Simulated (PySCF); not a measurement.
Calculation: PBE-D3(BJ)/def2-TZVP // PBE0-D4/def2-SVP (PySCF). Isolated molecules, 0 K electronic values unless said otherwise. One relaxed conformer stands for a flexible species; it need not be the lowest. Excitations are Tamm–Dancoff values on a coarser integration grid. The basis has no diffuse functions, so Rydberg states are missing or too high.

Reference species (SMILES): `B[C@]1(C=O)[C@H]2CC[C@@H]1CC2` (neutral, multiplicity 1).

```json
{
 "S1–T1 gap (TDA)": "0.26 eV",
 "HOMO": "-5.72 eV",
 "HOMO–LUMO gap": "2.91 eV",
 "LUMO": "-2.81 eV"
}
```

Changed species: `B[C@@H]1[C@H]2CC[C@]1(C=O)CC2`.

Question: What does the change do to the S1–T1 gap (TDA), HOMO, HOMO–LUMO gap and LUMO?

Answer: the S1–T1 gap (TDA) falls by 0.22 eV, to 0.04 eV; the HOMO hardly moves; the HOMO–LUMO gap rises by 0.17 eV, to 3.08 eV; the LUMO rises by 0.19 eV, to -2.62 eV.
